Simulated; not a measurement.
Total energies of C₂H₅BCl₂ (`CCB(Cl)Cl`).

Cartesian coordinates in Å:
```
C 0.5889 0.3307 -1.0689
C 0.0439 0.4582 0.3457
B -0.7140 -0.7643 0.9407
Cl -0.9562 -2.2478 0.0468
Cl -1.3626 -0.6817 2.5677
H -0.2104 0.1342 -1.7863
H 1.3018 -0.4926 -1.1472
H 1.0988 1.2452 -1.3784
H -0.6379 1.3161 0.4260
H 0.8476 0.7021 1.0539
```

Total charge 0; spin multiplicity 1. The structure was optimised at the PBE0-D4/def2-TZVP level. It is one conformer, not always the lowest. Basis def2-TZVPP, the Gaussian-basis code of the program.

RPA on PBE orbitals: Hartree–Fock energy of these orbitals -1022.43676 Eh, correlation -1.38037 Eh (frozen core).

| functional | energy without D4 (Eh) | D4 term (kJ/mol) |
| --- | --- | --- |
| LDA (SPW92) | -1020.62301 | – |
| ωB97X-V | -1024.46882 | – |

Task: Give the same for PBE, revPBE, BLYP, r2SCAN, B97M-V, PBE0, B3LYP, r2SCANh, r2SCAN0, HSE06 (plane-wave form), BHLYP, CAM-B3LYP, LC-ωPBE, ωB97M-V, B2PLYP, PBE-QIDH. (Best estimate.)

Result: Computed: 
```csv
functional,energy without D4 (Eh),D4 term (kJ/mol)
PBE,-1024.09900,-22.7
revPBE,-1024.42765,-69.8
BLYP,-1024.55977,-50.3
r2SCAN,-1024.50486,-5.6
B97M-V,-1024.41128,–
PBE0,-1024.19585,-19.3
B3LYP,-1024.66810,-36.8
r2SCANh,-1024.49954,-6.0
r2SCAN0,-1024.49252,-6.6
HSE06 (plane-wave form),-1024.17356,-17.9
BHLYP,-1024.56796,-27.7
CAM-B3LYP,-1024.59333,-19.6
LC-ωPBE,-1024.31062,–
ωB97M-V,-1024.52976,–
B2PLYP,-1024.26905,–
PBE-QIDH,-1024.01668,–
```

B3LYP takes the VWN-RPA correlation (the form of Gaussian; ORCA's B3LYP/G). HSE06 is the plane-wave form, built on full-range PBE exchange. The double hybrids freeze the cores in their second-order part.

LC-ωPBE has ω = 0.4 bohr⁻¹.

Wall times of runs on this molecule (10 atoms): LC-wPBE/def2-TZVPP single point, 2.5 s; PBE0-D4/def2-TZVPP single point, 3.2 s; wB97X-V/def2-TZVPP single point, 8 s; wB97M-V/def2-TZVPP single point, 12 s; PBE0-D4/def2-TZVP relaxation, 32 s; PBE0-D4/def2-TZVP vibrational analysis, 2.4 min. They ran on 4 threads of Arm Neoverse V1. The hosts were shared with other jobs. The program was a development build.
